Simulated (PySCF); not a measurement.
PySCF input file for B(F)(Me)(Et) (C3H8BF), SMILES B(F)(CC)C, HF/def2-TZVP. Coordinates come from a B3LYP-D3(BJ)/def2-SVP optimisation. Other conformers were not sampled.

```python
import numpy as np
from pyscf import gto, scf, dft, lo
from pyscf.data import radii
from pyscf.prop.polarizability import rks as pol

mol = gto.M(
    atom='''
    B     0.24801379    0.21913524    0.44287256
    F     0.59899296   -0.99831525    0.88211051
    C     0.69257931    1.44629096    1.31681231
    H     1.79403289    1.46061726    1.40463329
    H     0.31098215    1.33453726    2.34737787
    H     0.36275620    2.41932137    0.92419908
    C    -0.56925964    0.32665467   -0.89570927
    C    -0.89833380   -0.98086446   -1.62001356
    H    -0.01033864    1.01883750   -1.55710969
    H    -1.49219714    0.89357979   -0.65868916
    H    -1.49099753   -1.65456550   -0.98078577
    H     0.01783360   -1.52725114   -1.89556836
    H    -1.47299215   -0.80840236   -2.54395139
    ''',
    basis='def2-TZVP',
    charge=0,
    spin=0,
    max_memory=1600,
    verbose=4,
)
mf = scf.RHF(mol).density_fit(auxbasis='def2-universal-jkfit')
mf.conv_tol = 1e-10
mf.max_cycle = 100
mf.kernel()
mf.analyze()

# [left out here: the lines that compute and print the populations, bond orders and multipoles]
```

Log of the run:

```
PySCF version 2.14.0

[INPUT] verbose = 4
[INPUT] num. atoms = 13
[INPUT] num. electrons = 40
[INPUT] charge = 0
[INPUT] spin (= nelec alpha-beta = 2S) = 0
[INPUT] symmetry False subgroup None
[INPUT] Mole.unit = angstrom
[INPUT] Symbol           X                Y                Z      unit          X                Y                Z       unit  Magmom
[INPUT]  1 B      0.248013790000   0.219135240000   0.442872560000 AA    0.468678138215   0.414105587841   0.836907846485 Bohr   0.0
[INPUT]  2 F      0.598992960000  -0.998315250000   0.882110510000 AA    1.131932644943  -1.886542408477   1.666947275500 Bohr   0.0
[INPUT]  3 C      0.692579310000   1.446290960000   1.316812310000 AA    1.308785215440   2.733093810834   2.488414623356 Bohr   0.0
[INPUT]  4 H      1.794032890000   1.460617260000   1.404633290000 AA    3.390230820562   2.760166594213   2.654372223547 Bohr   0.0
[INPUT]  5 H      0.310982150000   1.334537260000   2.347377870000 AA    0.587671093128   2.521909924427   4.435901285165 Bohr   0.0
[INPUT]  6 H      0.362756200000   2.419321370000   0.924199080000 AA    0.685509867988   4.571854796608   1.746483145775 Bohr   0.0
[INPUT]  7 C     -0.569259640000   0.326654670000  -0.895709270000 AA   -1.075744813369   0.617287863610  -1.692645207534 Bohr   0.0
[INPUT]  8 C     -0.898333800000  -0.980864460000  -1.620013560000 AA   -1.697604850440  -1.853565194719  -3.061381946482 Bohr   0.0
[INPUT]  9 H     -0.010338640000   1.018837500000  -1.557109690000 AA   -0.019537198100   1.925323840437  -2.942510860006 Bohr   0.0
[INPUT] 10 H     -1.492197140000   0.893579790000  -0.658689160000 AA   -2.819843918459   1.688621073546  -1.244742113620 Bohr   0.0
[INPUT] 11 H     -1.490997530000  -1.654565500000  -0.980785770000 AA   -2.817576984103  -3.126675650154  -1.853416492171 Bohr   0.0
[INPUT] 12 H      0.017833600000  -1.527251140000  -1.895568360000 AA    0.033700619815  -2.886086378030  -3.582105050791 Bohr   0.0
[INPUT] 13 H     -1.472992150000  -0.808402360000  -2.543951390000 AA   -2.783551747134  -1.527659058852  -4.807371401307 Bohr   0.0

nuclear repulsion = 165.945566087958
number of shells = 87
number of NR pGTOs = 294
number of NR cGTOs = 203
basis = def2-TZVP
ecp = {}


[settings echo left out]
init E= -243.033244671076
  HOMO = -0.295655507737202  LUMO = 0.0631237965881579  gap/eV = 9.76288
cycle= 1 E= -242.487590072267  delta_E= 0.546  |g|= 0.52  |ddm|= 2.29
  HOMO = -0.440474942290194  LUMO = 0.101148920303636  gap/eV = 14.73834
cycle= 2 E= -242.54612975521  delta_E= -0.0585  |g|= 0.283  |ddm|= 0.514
  HOMO = -0.433381537254654  LUMO = 0.107502930581636  gap/eV = 14.71822
cycle= 3 E= -242.558130370406  delta_E= -0.012  |g|= 0.0639  |ddm|= 0.158
  HOMO = -0.435229277349737  LUMO = 0.109106230797323  gap/eV = 14.81212
cycle= 4 E= -242.559342450676  delta_E= -0.00121  |g|= 0.00817  |ddm|= 0.0764
  HOMO = -0.437387898821846  LUMO = 0.108808767075015  gap/eV = 14.86277
cycle= 5 E= -242.559373167449  delta_E= -3.07e-05  |g|= 0.00207  |ddm|= 0.0145
  HOMO = -0.437342868005363  LUMO = 0.108835259926472  gap/eV = 14.86226
cycle= 6 E= -242.559375728412  delta_E= -2.56e-06  |g|= 0.000579  |ddm|= 0.00472
  HOMO = -0.437453119179548  LUMO = 0.108825493150405  gap/eV = 14.86500
cycle= 7 E= -242.559375885464  delta_E= -1.57e-07  |g|= 0.000148  |ddm|= 0.00127
  HOMO = -0.437452453368504  LUMO = 0.108823484701315  gap/eV = 14.86493
cycle= 8 E= -242.559375897181  delta_E= -1.17e-08  |g|= 3.41e-05  |ddm|= 0.000398
  HOMO = -0.4374507335632  LUMO = 0.108823611501112  gap/eV = 14.86488
cycle= 9 E= -242.559375897633  delta_E= -4.52e-10  |g|= 7.44e-06  |ddm|= 6.35e-05
  HOMO = -0.437450712554476  LUMO = 0.108823411386698  gap/eV = 14.86488
cycle= 10 E= -242.559375897659  delta_E= -2.64e-11  |g|= 1.92e-06  |ddm|= 1.46e-05
  HOMO = -0.437450832798675  LUMO = 0.108823373565766  gap/eV = 14.86488
Extra cycle  E= -242.559375897661  delta_E= -1.82e-12  |g|= 7.89e-07  |ddm|= 3.29e-06
converged SCF energy = -242.559375897661
**** SCF Summaries ****
Total Energy =                        -242.559375897661141
Nuclear Repulsion Energy =             165.945566087957843
One-electron Energy =                 -660.447679624844454
Two-electron Energy =                  251.942737639225498
Two-electron Coulomb Energy =          284.411447935017520
DFT Exchange-Correlation Energy =      -32.468710295792022
HOMO-LUMO gap [eV] =                    14.864878302151933
**** MO energy ****
MO #1   energy= -26.2810304130784  occ= 2
MO #2   energy= -11.2162147197749  occ= 2
MO #3   energy= -11.2061917490067  occ= 2
MO #4   energy= -11.201427845285   occ= 2
MO #5   energy= -7.63856305507047  occ= 2
MO #6   energy= -1.59285261919122  occ= 2
MO #7   energy= -1.02134291315925  occ= 2
MO #8   energy= -0.952022512092427 occ= 2
MO #9   energy= -0.846501428036749 occ= 2
MO #10  energy= -0.752800390971665 occ= 2
MO #11  energy= -0.680127235572334 occ= 2
MO #12  energy= -0.660320863243742 occ= 2
MO #13  energy= -0.592929041033536 occ= 2
[...]
pop of  1 F 3dyz          0.00212
pop of  1 F 3dz^2         0.00097
pop of  1 F 3dxz          0.00026
pop of  1 F 3dx2-y2       0.00251
pop of  1 F 4dxy          0.00021
pop of  1 F 4dyz          0.00025
pop of  1 F 4dz^2         0.00011
pop of  1 F 4dxz          0.00003
pop of  1 F 4dx2-y2       0.00032
pop of  1 F 4f-3          0.00007
pop of  1 F 4f-2          0.00003
pop of  1 F 4f-1          0.00005
pop of  1 F 4f+0          0.00005
pop of  1 F 4f+1          0.00001
pop of  1 F 4f+2          0.00008
pop of  1 F 4f+3          0.00009
pop of  2 C 1s            1.99999
pop of  2 C 2s            1.03067
pop of  2 C 3s            0.00206
pop of  2 C 4s            0.00188
pop of  2 C 5s            0.00003
pop of  2 C 2px           1.10911
pop of  2 C 2py           1.14740
pop of  2 C 2pz           1.13235
pop of  2 C 3px           0.00133
pop of  2 C 3py           0.00227
pop of  2 C 3pz           0.00184
pop of  2 C 4px           0.00040
pop of  2 C 4py           0.00054
pop of  2 C 4pz           0.00043
pop of  2 C 3dxy          0.00087
pop of  2 C 3dyz          0.00192
pop of  2 C 3dz^2         0.00121
pop of  2 C 3dxz          0.00075
pop of  2 C 3dx2-y2       0.00191
pop of  2 C 4dxy          0.00008
pop of  2 C 4dyz          0.00009
pop of  2 C 4dz^2         0.00046
pop of  2 C 4dxz          0.00013
pop of  2 C 4dx2-y2       0.00050
pop of  2 C 4f-3          0.00003
pop of  2 C 4f-2          0.00002
pop of  2 C 4f-1          0.00015
pop of  2 C 4f+0          0.00049
pop of  2 C 4f+1          0.00048
pop of  2 C 4f+2          0.00052
pop of  2 C 4f+3          0.00078
pop of  3 H 1s            0.87842
pop of  3 H 2s            0.00408
pop of  3 H 3s            0.00162
pop of  3 H 2px           0.00111
pop of  3 H 2py           0.00002
pop of  3 H 2pz           0.00006
pop of  4 H 1s            0.87882
pop of  4 H 2s            0.00412
pop of  4 H 3s            0.00163
pop of  4 H 2px           0.00012
pop of  4 H 2py           0.00001
pop of  4 H 2pz           0.00105
pop of  5 H 1s            0.89265
pop of  5 H 2s            0.00382
pop of  5 H 3s            0.00161
pop of  5 H 2px           0.00009
pop of  5 H 2py           0.00101
pop of  5 H 2pz           0.00012
pop of  6 C 1s            1.99999
pop of  6 C 2s            1.00827
pop of  6 C 3s            0.00189
pop of  6 C 4s            0.00130
pop of  6 C 5s            0.00002
pop of  6 C 2px           1.10179
pop of  6 C 2py           1.03875
pop of  6 C 2pz           1.13429
pop of  6 C 3px           0.00141
pop of  6 C 3py           0.00219
pop of  6 C 3pz           0.00159
pop of  6 C 4px           0.00048
pop of  6 C 4py           0.00044
pop of  6 C 4pz           0.00043
pop of  6 C 3dxy          0.00159
pop of  6 C 3dyz          0.00136
pop of  6 C 3dz^2         0.00085
pop of  6 C 3dxz          0.00148
pop of  6 C 3dx2-y2       0.00107
pop of  6 C 4dxy          0.00036
pop of  6 C 4dyz          0.00051
pop of  6 C 4dz^2         0.00023
pop of  6 C 4dxz          0.00023
pop of  6 C 4dx2-y2       0.00015
pop of  6 C 4f-3          0.00048
pop of  6 C 4f-2          0.00062
pop of  6 C 4f-1          0.00006
pop of  6 C 4f+0          0.00018
pop of  6 C 4f+1          0.00050
pop of  6 C 4f+2          0.00046
pop of  6 C 4f+3          0.00002
pop of  7 C 1s            1.99999
pop of  7 C 2s            1.02242
pop of  7 C 3s            0.00222
pop of  7 C 4s            0.00117
pop of  7 C 5s            0.00002
pop of  7 C 2px           1.09824
pop of  7 C 2py           1.04027
pop of  7 C 2pz           1.08168
pop of  7 C 3px           0.00223
pop of  7 C 3py           0.00235
pop of  7 C 3pz           0.00283
pop of  7 C 4px           0.00037
pop of  7 C 4py           0.00029
pop of  7 C 4pz           0.00047
pop of  7 C 3dxy          0.00162
pop of  7 C 3dyz          0.00192
pop of  7 C 3dz^2         0.00092
pop of  7 C 3dxz          0.00192
pop of  7 C 3dx2-y2       0.00116
pop of  7 C 4dxy          0.00029
pop of  7 C 4dyz          0.00019
pop of  7 C 4dz^2         0.00023
pop of  7 C 4dxz          0.00032
pop of  7 C 4dx2-y2       0.00012
pop of  7 C 4f-3          0.00041
pop of  7 C 4f-2          0.00077
pop of  7 C 4f-1          0.00005
pop of  7 C 4f+0          0.00012
pop of  7 C 4f+1          0.00051
pop of  7 C 4f+2          0.00038
pop of  7 C 4f+3          0.00001
pop of  8 H 1s            0.89396
pop of  8 H 2s            0.00373
pop of  8 H 3s            0.00162
pop of  8 H 2px           0.00025
pop of  8 H 2py           0.00048
pop of  8 H 2pz           0.00054
pop of  9 H 1s            0.89369
pop of  9 H 2s            0.00373
pop of  9 H 3s            0.00162
pop of  9 H 2px           0.00085
pop of  9 H 2py           0.00034
pop of  9 H 2pz           0.00007
pop of  10 H 1s           0.90241
pop of  10 H 2s           0.00420
pop of  10 H 3s           0.00174
pop of  10 H 2px          0.00036
pop of  10 H 2py          0.00056
pop of  10 H 2pz          0.00039
pop of  11 H 1s           0.90269
pop of  11 H 2s           0.00418
pop of  11 H 3s           0.00173
pop of  11 H 2px          0.00082
pop of  11 H 2py          0.00039
pop of  11 H 2pz          0.00010
pop of  12 H 1s           0.90490
pop of  12 H 2s           0.00412
pop of  12 H 3s           0.00166
pop of  12 H 2px          0.00035
pop of  12 H 2py          0.00004
pop of  12 H 2pz          0.00090
 [note: PySCF takes these on meta-Lowdin orbitals]
 ** Mulliken atomic charges  **
charge of    0B =      0.58541
charge of    1F =     -0.37343
charge of    2C =     -0.44069
charge of    3H =      0.11469
charge of    4H =      0.11424
charge of    5H =      0.10070
charge of    6C =     -0.30300
charge of    7C =     -0.26552
charge of    8H =      0.09943
charge of    9H =      0.09970
charge of   10H =      0.09034
charge of   11H =      0.09008
charge of   12H =      0.08803
Dipole moment(X, Y, Z, Debye): -0.36547,  1.34436, -0.45068
Mulliken charges [ 0.4979 -0.3545 -0.4422  0.1253  0.1254  0.1149 -0.2971 -0.2888  0.1046
  0.1044  0.1018  0.1013  0.1069] spin [0. 0. 0. 0. 0. 0. 0. 0. 0. 0. 0. 0. 0.]
lowdin charges [-0.5845  0.2588 -0.2438  0.1451  0.1443  0.1323 -0.231  -0.276   0.1577
  0.158   0.1155  0.1154  0.1081] spin [0. 0. 0. 0. 0. 0. 0. 0. 0. 0. 0. 0. 0.]
meta_lowdin charges [ 0.5854 -0.3734 -0.4407  0.1147  0.1142  0.1007 -0.303  -0.2655  0.0994
  0.0997  0.0903  0.0901  0.088 ] spin [0. 0. 0. 0. 0. 0. 0. 0. 0. 0. 0. 0. 0.]
IAO charges [ 0.6773 -0.3933 -0.5613  0.1436  0.1432  0.129  -0.4026 -0.3455  0.1281
  0.1284  0.1185  0.1182  0.1166] spin [0. 0. 0. 0. 0. 0. 0. 0. 0. 0. 0. 0. 0.]
bond order B1-F2: Mayer 1.058, Wiberg (Lowdin) 1.961
bond order B1-C3: Mayer 1.040, Wiberg (Lowdin) 1.303
bond order B1-H4: Mayer 0.023, Wiberg (Lowdin) 0.130
bond order C3-H4: Mayer 0.956, Wiberg (Lowdin) 0.858
bond order B1-H5: Mayer 0.021, Wiberg (Lowdin) 0.129
bond order C3-H5: Mayer 0.957, Wiberg (Lowdin) 0.860
bond order B1-H6: Mayer 0.001, Wiberg (Lowdin) 0.115
bond order C3-H6: Mayer 0.974, Wiberg (Lowdin) 0.877
bond order B1-C7: Mayer 1.044, Wiberg (Lowdin) 1.225
bond order C3-C7: Mayer -0.034, Wiberg (Lowdin) 0.110
bond order B1-C8: Mayer 0.001, Wiberg (Lowdin) 0.181
bond order C7-C8: Mayer 0.968, Wiberg (Lowdin) 1.252
bond order B1-H9: Mayer 0.025, Wiberg (Lowdin) 0.130
bond order C7-H9: Mayer 0.957, Wiberg (Lowdin) 0.804
bond order B1-H10: Mayer 0.026, Wiberg (Lowdin) 0.131
bond order C7-H10: Mayer 0.956, Wiberg (Lowdin) 0.803
bond order C8-H11: Mayer 0.984, Wiberg (Lowdin) 0.910
bond order C8-H12: Mayer 0.984, Wiberg (Lowdin) 0.910
bond order C8-H13: Mayer 0.992, Wiberg (Lowdin) 0.917
dipole / D [-0.3655  1.3444 -0.4507] traceless quadrupole (Buckingham) / D A [[ 1.9967  1.1944 -1.9282]
 [ 1.1944 -2.1654  1.3326]
 [-1.9282  1.3326  0.1687]]
ESP charges [ 7.630e-01 -3.807e-01 -8.463e-01  2.019e-01  2.025e-01  1.578e-01
 -1.340e-02 -3.112e-01 -1.000e-04  1.600e-03  7.330e-02  7.350e-02
  7.820e-02]
Isotropic polarizability 47.3130381311
Polarizability anisotropy 4.35020677767
 [note: both in bohr^3. PySCF takes this anisotropy from the diagonal elements only, so it depends on the orientation. The off-diagonal elements here (1.55, 3.82, 3.34) are not small, and the molecule's rotationally invariant anisotropy is much larger]
```

The run converged.
